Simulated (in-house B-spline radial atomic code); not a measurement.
## Ionising the radium ion Ra⁷⁺ with different functionals

Computed with an all-electron radial atomic-structure program (B-spline basis): scalar-relativistic (spin-free X2C) Hamiltonian, Fermi nucleus of rms radius 5.7211 fm, spin-polarised at highest spin, spherical fractional occupations for the functionals, and exact exchange of hybrids averaged over the configuration. The ionisation energy is the difference of two self-consistent energies, [Xe] 4f14 5d10 6s2 6p1 → [Xe] 4f14 5d10 6s2, without Breit or QED terms; ε is the level of the shell that loses the electron (its least bound occupied spin orbital). There is no spin-orbit coupling in this Hamiltonian.

```json
{"method": "PBE0", "rung": "global hybrid", "ΔSCF (eV)": "91.68", "-ε(6p) (eV)": "87.33"}
{"method": "B3LYP", "rung": "global hybrid", "ΔSCF (eV)": "91.99", "-ε(6p) (eV)": "87.21"}
{"method": "TPSSh", "rung": "global hybrid", "ΔSCF (eV)": "91.40", "-ε(6p) (eV)": "86.24"}
{"method": "M06-2X", "rung": "global hybrid", "ΔSCF (eV)": "91.71", "-ε(6p) (eV)": "89.09"}
{"method": "BHandHLYP", "rung": "global hybrid", "ΔSCF (eV)": "91.76", "-ε(6p) (eV)": "88.82"}
{"method": "r2SCAN0", "rung": "global hybrid", "ΔSCF (eV)": "91.46", "-ε(6p) (eV)": "87.38"}
{"method": "B97-1", "rung": "global hybrid", "ΔSCF (eV)": "?", "-ε(6p) (eV)": "?"}
{"method": "HSE06", "rung": "range-separated hybrid", "ΔSCF (eV)": "91.71", "-ε(6p) (eV)": "86.90"}
{"method": "wB97X", "rung": "range-separated hybrid", "ΔSCF (eV)": "91.44", "-ε(6p) (eV)": "89.69"}
{"method": "CAM-B3LYP", "rung": "range-separated hybrid", "ΔSCF (eV)": "92.05", "-ε(6p) (eV)": "89.06"}
{"method": "LC-wPBE", "rung": "range-separated hybrid", "ΔSCF (eV)": "?", "-ε(6p) (eV)": "?"}
```

**Question.** What does LC-wPBE give?

**Answer.** ΔSCF 91.83 eV, and -ε(6p) = 90.48 eV.

**Question.** What does B97-1 give?

**Answer.** ΔSCF 91.51 eV, and -ε(6p) = 86.87 eV.

**Question.** Among the functionals, which spreads more, the ΔSCF values or the orbital energies?

**Answer.** The orbital energies: ΔSCF values span about 0.66 eV and the orbital energies 4.24 eV; here energy differences depend much less on the functional than eigenvalues do.

**Question.** How do they compare with the NIST value?

**Answer.** NIST lists 97 eV ± 2.1 (tabulated theory, ground level to ground level). Errors run from -5.60 to -4.95 eV. The correlated functionals all miss on the same side by more than they spread, so the cause is common to them (spin-orbit coupling, Breit-QED terms, multiplet and fine-structure energies, or a listed next ion that isn't the cheapest removal here) and closeness doesn't rank the functionals.

Run times: 11 timed runs behind this needed 0.89 to 6.5 s of wall time each (median 1.3 s), on one thread (processor not recorded).
